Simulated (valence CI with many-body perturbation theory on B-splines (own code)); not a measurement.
## Valence orbitals of At⁷⁰⁺

Calculated by relativistic CI+MBPT: five valence electrons over a frozen Dirac-Fock core [Ne], radial functions for each j: 11 s, 11 p, 10 d, 8 f, 5 g, 2 h, with the one-electron correlation potential Σ1, the two-electron term Σ2, the three-electron term Σ3, Breit, model QED; selected CI, second order for the rest, scaled by the run's own slope (own B-spline code, finite nucleus).

No measured spectrum was set against this ion. As an estimate, large intervals hold to a few tenths of a per cent, small ones and those within an open d or f shell to about a per cent. Among the levels kept, up to 3200 cm⁻¹ of a level comes from second order outside the variational space, and about a tenth of that is noise between levels of different J, which matters for small intervals.

These are the spectroscopic orbitals of the CI (the correlating ones are not listed), shaped by the core and the other valence electrons. h is the expectation value of the core's Dirac-Fock operator, without the valence repulsion; Σ1 is computed up to l = 3 at one energy for each symmetry, that of its lowest orbital but kept below the first core excitation, so for empty shells it is not the orbital's own correlation shift; Breit and QED include the response of the core.

```
Orbital  h (hartree)  Σ1 (cm⁻¹)  Breit (cm⁻¹)  QED (cm⁻¹)  ⟨r⟩ (bohr)
  3s1/2      -367.89      -7906         79105       69025      0.1542
  4s1/2      -199.23      -2653         30270       27447      0.2878
  5s1/2      -124.48      -1215         14318       13381      0.4647
  6s1/2      -85.038       -663          7975        7513      0.6834
  7s1/2      -61.734       -402          4893        4631      0.9444
  8s1/2      -46.838       -263          3217        3054       1.247
  3p1/2      -360.48     -10500        133118        7939      0.1442
  4p1/2      -196.16      -3474         51142        3168      0.2798
  5p1/2      -122.95      -1600         24327        1562      0.4581
  6p1/2      -84.164       -875         13600         883      0.6785
  7p1/2      -61.192       -532          8365         546      0.9410
  8p1/2      -46.478       -348          5510         361       1.246
  3p3/2      -333.47      -8176         66626       12086      0.1576
  4p3/2       -185.1      -2878         26168        4904      0.2979
  5p3/2       -117.4      -1360         14498        2447      0.4808
  6p3/2          -81       -755          8199        1394      0.7058
  7p3/2       -59.22       -464          5084         868      0.9731
  8p3/2      -45.168       -305          3370         577       1.282
  3d3/2      -325.18     -10579         58633       -1370      0.1341
  4d3/2      -181.91      -3026         21415        -353      0.2768
  5d3/2      -115.83      -1358         10208        -138      0.4617
  6d3/2      -80.114       -738          5696       -68.0      0.6886
  7d3/2       -58.67       -448          3507       -38.5      0.9578
  3d5/2      -319.15      -8743         27935        1679      0.1381
  4d5/2      -179.32      -2484          9992         872      0.2818
  5d5/2       -114.5      -1117          4938         475      0.4678
  6d5/2      -79.343       -609          2761         283      0.6959
  7d5/2      -58.185       -371          1703         181      0.9662
  4f5/2      -177.65      -2472          2151        -373      0.2448
  5f5/2      -113.66      -1207          1472        -193      0.4323
  6f5/2      -78.866       -682           903        -111      0.6617
  7f5/2      -57.888       -423           600       -69.8      0.9334
  4f7/2      -176.52      -2276           701         220      0.2473
  5f7/2      -113.08      -1103           474         111      0.4352
  6f7/2      -78.528       -621           278        64.1      0.6651
  7f7/2      -57.675       -385           184        40.4      0.9372
  5g7/2       -112.9                     48.4       -96.6      0.3824
  6g7/2      -78.422                     48.0       -56.8      0.6128
  7g7/2      -57.607                     37.1       -36.1      0.8855
  5g9/2      -112.56                     11.8        74.1      0.3842
  6g9/2      -78.225                     11.6        42.7      0.6148
  7g9/2      -57.483                      8.6        26.8      0.8878
  6h9/2      -78.196                                           0.5458
 6h11/2      -78.067                                           0.5472
```

Among the shells of the start configuration 3s2 3p3, Σ1 is largest in size for 3p1/2, where it is 0.013 % of h.

Lowest root of each symmetry, sizes in configuration state functions:

```
   J  Parity  Roots  Reference  Variational  Second order  Change by selected CI (cm⁻¹)  Change by second order (cm⁻¹)
 1/2    even     16         87        31991        530710                        -20614                           -702
 3/2    even     24        138        31999       1020942                        -24915                           -975
 5/2    even     21        149        31974       1216197                        -25082                          -1431
 7/2    even     13        118        31995       1244920                        -23298                          -1846
 9/2    even      6         80        31991        867353                        -23860                          -1197
11/2    even      1         37        31979        393729                        -21260                           -523
13/2    even      1         15        31999        275922                        -25984                           -311
 1/2     odd     18         94        32000        532131                        -20683                           -723
 3/2     odd     29        153        31995       1089543                        -20214                          -1100
 5/2     odd     26        158        31968       1381083                        -19117                          -1837
 7/2     odd     19        131        31996       1339582                        -22002                          -2396
 9/2     odd     10         83        32000        952495                        -21493                          -1448
11/2     odd      3         43        31990        691430                        -22046                           -779
```

Cost: the calculation behind this took 2.6 min of wall time on one thread of Arm Neoverse V1. The host was shared with other jobs.
